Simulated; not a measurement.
Question: Excited configurations of Bk: one electron is placed in a higher orbital outside [Rn] 5f9 7s1. The ground configuration is [Rn] 5f9 7s2. Calculated with a radial shooting solver on a logarithmic mesh with Libxc functionals: scalar-relativistic Kohn-Sham, r2SCAN, spin-unpolarised, spherical densities, finite nucleus; meta-GGA in the generalised Kohn-Sham scheme; Fermi nuclear charge, rms radius 5.82 fm (estimated from 0.836 A^(1/3) + 0.57 fm). Excitation = E - E(ground); binding = E(ion) - E, where the ion is the core of charge +1; n* = 1/sqrt(2 binding) in atomic units, and the quantum defect is n - n*.

outer orbital  excitation (eV)  binding (eV)     n*  quantum defect  eigenvalue (eV)  <r> (bohr)
6d                       3.169         3.320  2.024           3.976           -0.769       4.138
7d                       5.165         1.324  3.205           3.795           -0.632       12.53
7f                       5.911         0.577  4.854           2.146           -0.324       30.77

Estimate the row for 7p.

Answer: excitation (eV) 3.227; binding (eV) 3.262; n* 2.042; quantum defect 4.958; eigenvalue (eV) -1.656; <r> (bohr) 5.865. The Delta-SCF ionisation energy is 6.489 eV (NIST Atomic Spectra Database: 6.198 eV, measured). Self-interaction in the functional shifts the binding energies and quantum defects, so they are the method's values and not measured ones. Spin polarisation and multiplet splitting are left out, so open shells lie too high by an amount that depends on their filling. Spin-orbit splitting is averaged out at the scalar-relativistic level.

Beside tabulated values, note that spin-unpolarised runs miss the spin-polarisation part of the exchange energy of open shells, and scalar-relativistic runs lack spin-orbit coupling.

Timing: 6 timed runs behind this took 0.16 to 1 s of wall time each (median 0.17 s), on one thread (processor not recorded).
